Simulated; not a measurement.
Q: Coulomb parameter of the 6d shell of the hassium ion Hs2+ in the model configuration [Rn] 5f14 6d4.5 7s1.5, as a second difference U = [E(n + 0.5) + E(n - 0.5) - 2 E(n)] / (0.5)^2 with all orbitals relaxed. "Bare": the charge of the atom changes with n. "Screened": the 7s shell takes up the change at fixed total charge, which measures U(6d,6d) + U(7s,7s) - 2 U(6d,7s). Method: scalar-relativistic Kohn-Sham, r2SCAN, spin-unpolarised, spherical densities, finite nucleus; meta-GGA in the generalised Kohn-Sham scheme; Fermi nuclear charge, rms radius 5.97 fm (estimated from 0.836 A^(1/3) + 0.57 fm); computed with a radial shooting solver on a logarithmic mesh with Libxc functionals. Estimate both.

A: U(bare) = 10.622 eV, U(screened by 7s) = 0.263 eV, against the Slater integral F0(6d,6d) = 13.176 eV with frozen orbitals.

Cost: 5 timed runs behind this took 0.16 to 0.17 s of wall time each (median 0.16 s), on one thread (processor not recorded).
